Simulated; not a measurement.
CH$_{7}$NSiZn, SMILES `C[N]([SiH3])[ZnH]` at its PBE0-D4/def2-TZVP geometry, where that method's forces vanish. Charge 0, multiplicity 1.

```xyz
11

C     0.2185    1.4146   -0.3262
N    -0.2497    0.0967    0.0765
Si    0.8175   -1.2296   -0.0925
Zn   -1.9223   -0.2074    0.7535
H     1.1017    1.7284    0.2463
H    -0.5436    2.1844   -0.1752
H     0.4918    1.4453   -1.3895
H     1.2455   -1.4619   -1.5055
H     2.0714   -1.0792    0.7066
H     0.0826   -2.4361    0.3906
H    -3.3132   -0.4551    1.3155
```

**Question.** What forces (eV/Å) does ωB97M-V/def2-TZVPP give on these atoms? (Estimate.)

**Answer.** The calculation gave: 
```
C1   0.123  0.288 -0.096
N2  -0.028 -0.207  0.046
Si3  0.134 -0.135 -0.027
Zn4 -0.212 -0.031  0.084
H5  -0.074 -0.026 -0.049
H6   0.059 -0.058 -0.012
H7  -0.022 -0.002  0.090
H8  -0.049  0.031  0.156
H9  -0.140 -0.011 -0.089
H10  0.071  0.126 -0.048
H11  0.137  0.026 -0.056
```

Wall-clock times of runs on this molecule (11 atoms): PBE0-D4/def2-TZVPP single point, 1.9 s; PBE0-D4/def2-TZVP vibrational analysis, 85 s. They ran on 4 threads of Intel Xeon 6985P-C. The hosts were shared, and the program was a development build.
